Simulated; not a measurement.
Doped nanocrystal family: gap (eV) at several levels, gas phase, relaxed structures. HOMO and LUMO are taken over both spins. Levels of anions in sets without diffuse functions are rough. The structures are stationary points that may keep the symmetry of their start.

```json
{"species": "Si19PH30, disc, P on a surface site", "state": "doublet", "geometry": "PBE-D4/def2-SVP", "PBE-D4/def2-SVP": "0.56", "r2SCAN-D4/def2-TZVP": "0.96", "PBE0-D4/def2-SVP": "1.95", "PBE0-D4/def2-TZVP": "1.97"}
{"species": "C5H12N, rod, N on a surface site", "state": "doublet", "geometry": "r2SCAN-D4/def2-SVP", "PBE-D4/def2-SVP": "2.24", "r2SCAN-D4/def2-TZVP": "3.28", "PBE0-D4/def2-SVP": "4.95", "PBE0-D4/def2-TZVP": "4.75"}
{"species": "GaGe9H18⁻, disc, Ga on a surface site", "state": "singlet", "geometry": "PBE-D4/def2-SVP", "PBE-D4/def2-SVP": "4.01", "r2SCAN-D4/def2-TZVP": "4.31", "PBE0-D4/def2-SVP": "5.65", "PBE0-D4/def2-TZVP": "5.53"}
{"species": "Ge19PH28⁺, P on a surface site", "state": "singlet", "geometry": "PBE-D4/def2-SVP", "PBE-D4/def2-SVP": "3.68", "r2SCAN-D4/def2-TZVP": "4.03", "PBE0-D4/def2-SVP": "5.28", "PBE0-D4/def2-TZVP": "5.24"}
{"species": "Si33BNH46, disc, B and N 2.4 Å apart at the start", "state": "singlet", "geometry": "PBE-D4/def2-SVP", "PBE-D4/def2-SVP": "3.36", "r2SCAN-D4/def2-TZVP": "3.53", "PBE0-D4/def2-SVP": "4.97", "PBE0-D4/def2-TZVP": "4.86"}
```

(1) Estimate the column for PBE-D4/def2-TZVP.

(1) Si19PH30, disc, P on a surface site 0.58; C5H12N, rod, N on a surface site 2.13; GaGe9H18⁻, disc, Ga on a surface site 3.92; Ge19PH28⁺, P on a surface site 3.66; Si33BNH46, disc, B and N 2.4 Å apart at the start 3.25.

Time and hardware: 47 timed runs behind this (inputs of 18 to 81 atoms) took 1.5 to 73 s of wall time each (median 13 s), on 2 to 11 threads of AMD EPYC 7R13 or Intel Xeon 6975P-C, plus one NVIDIA H100 GPU for 39 of the runs. The hosts and some GPUs were shared with other jobs. The program was a development build.
